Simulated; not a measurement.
Es3+, configuration [Rn] 5f9 7p1 (not the ground configuration). Method: non-relativistic Kohn-Sham, PBEsol, spin-polarised, spherical densities, point nucleus; open shells are filled with parallel spins first (spin-orbit coupling, left out, can overturn this in heavy ions); relativity is left out, which matters for an element this heavy; computed with a radial shooting solver on a logarithmic mesh with Libxc functionals.

Local quantities along the radius. ELF = 1/(1 + alpha^2) is the electron localisation function; alpha = (tau - tau_W)/tau_unif compares the Pauli kinetic energy density with that of the uniform gas (summed over spins).

| r (bohr) | ELF | alpha |
|---|---|---|
| 0.0009613 | 0.999 | 0.02642 |
| 0.001313 | 0.999 | 0.02902 |
| 0.001809 | 0.999 | 0.03312 |
| 0.002491 | 0.998 | 0.03975 |
| 0.00343 | 0.997 | 0.05115 |
| 0.004686 | 0.995 | 0.07163 |
| 0.006453 | 0.987 | 0.1146 |
| 0.008887 | 0.956 | 0.2149 |
| 0.01224 | 0.818 | 0.4711 |
| 0.01685 | 0.484 | 1.033 |
| 0.02302 | 0.338 | 1.400 |
| 0.03171 | 0.537 | 0.9279 |
| 0.04367 | 0.704 | 0.6481 |
| 0.06013 | 0.539 | 0.9239 |
| 0.08215 | 0.398 | 1.231 |
| 0.1131 | 0.635 | 0.7574 |
| 0.1558 | 0.526 | 0.9485 |
| 0.2146 | 0.392 | 1.246 |
| 0.2955 | 0.716 | 0.6294 |
| 0.4037 | 0.425 | 1.163 |
| 0.5559 | 0.428 | 1.155 |
| 0.7655 | 0.675 | 0.6932 |
| 1.054 | 0.381 | 1.274 |
| 1.44 | 0.531 | 0.9396 |
| 1.983 | 0.556 | 0.8931 |
| 2.731 | 0.063 | 3.870 |
| 3.761 | 0.329 | 1.429 |
| 5.18 | 0.281 | 1.601 |
| 7.077 | 0.019 | 7.106 |

On this mesh the ELF has minima near r = 0.023, 0.082, 0.18, 0.47, 1.1, 2.7 bohr, which separate the shells, and maxima near 0.044 (0.70), 0.13 (0.66), 0.30 (0.72), 0.77 (0.68), 1.7 (0.63), 4.4 (0.42).

Self-consistent cycle (total energy in hartree, residual of the potential): 1: -30529.68555, 1e+01; 2: -30539.08713, 5e+00; 3: -30541.29485, 9e-01; 4: -30541.29405, 5e-01; 5: -30541.32499, 9e-03; 6: -30541.32505, 6e-03; 7: -30541.32505, 1e-03; 8: -30541.32505, 4e-05; 9: -30541.32505, 5e-05; 10: -30541.32505, 1e-05; 11: -30541.32505, 6e-06; 12: -30541.32505, 9e-07; 13: -30541.32505, 1e-08.

Time and hardware: the run behind this took 0.27 s of wall time on one thread (processor not recorded).
